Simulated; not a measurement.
Results of a calculation; reference values are marked as such.
The lawrencium ion Lr+, 102 electrons, occupied as [Rn] 5f14 7s2.

Code: a radial shooting solver on a logarithmic mesh with Libxc functionals. Model: scalar-relativistic Kohn-Sham, r2SCAN, spin-polarised, spherical densities, finite nucleus; meta-GGA in the generalised Kohn-Sham scheme; Fermi nuclear charge, rms radius 5.95 fm (estimated from 0.836 A^(1/3) + 0.57 fm).

Energy parts (eV):
total: -1020329.74
kinetic: 1268460.33
electron-nucleus: -2645474.50
Hartree: 372516.38
exchange-correlation: -15831.94

Orbitals (lengths in bohr, moments of r in powers of bohr; <r^-3> diverges for s and p1/2; r(90%) holds 90 % of the orbital's charge):
orbital  occ.  eigenvalue (eV)  r(90%)   <1/r>  <r^-3>      <r^2>
1s          2        -153916.2  0.0215   153.0       -  0.0001869
2s          2        -30163.50  0.0753   36.17       -   0.002747
2p          6        -23889.48  0.0761   27.99   78170   0.002641
3s          2        -7903.421   0.183   13.15       -    0.01766
3p          6        -6200.391   0.196   10.91   19880    0.01999
3d         10        -4972.772   0.186   9.950    1955    0.01687
4s          2        -2155.280   0.379   5.761       -    0.07966
4p          6        -1600.532   0.420   4.896    5549    0.09633
4d         10        -1130.278   0.443   4.405   508.6     0.1041
4f         14        -664.7552   0.443   4.059   117.8    0.09727
5s          2        -511.2280   0.756   2.668       -     0.3225
5p          6        -332.9960   0.867   2.251    1447     0.4195
5d         10        -169.3449    1.02   1.900   113.0     0.5605
6s          2         -80.2810    1.67   1.135       -      1.547
6p          6         -38.7737    2.17  0.8630   218.8      2.537
5f         14         -20.1620    1.57   1.351   14.82      1.184
7s          2         -11.5281    4.64  0.3885       -      11.53
6d          0          -7.8756    4.11  0.4889   6.096      8.119
7p          0          -5.6176    6.03  0.2929   22.05      19.80

The highest occupied level is 7s at -11.528 eV. The electron density at the nucleus is 1.781e+07 e/bohr^3 (large components only). Summed over all electrons, <r^2> = 70.21 bohr^2, which gives a Langevin (diamagnetic) susceptibility term of -55.6 x 10^-6 cm^3/mol.

The calculation behind this needed 0.35 s of wall time on one thread (processor not recorded).
